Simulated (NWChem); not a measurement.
```tsv
	SMILES	formula	geometry optimised at
A	O[Si]N	SiNH3O, singlet	PBE0/def2-SVP
B	[CH3][Al]([F])[SH]	CH4AlFS	PBE0/def2-SVP
C	[F][Al]([SiH3])[Cl]	AlSiH3ClF	PBE0/def2-SVP
D	C=C(F)[SiH2]F	C2H4F2Si	PBE-D3(BJ)/def2-SVP
```

Q: Rank by static isotropic polarisability, lowest first, as NWChem gives it at CAM-B3LYP/6-31+G*. Flexible species stand in one conformer each, which need not be the lowest.

A: A (41.7 bohr³), D (47.8 bohr³), B (52.1 bohr³), C (61.1 bohr³)
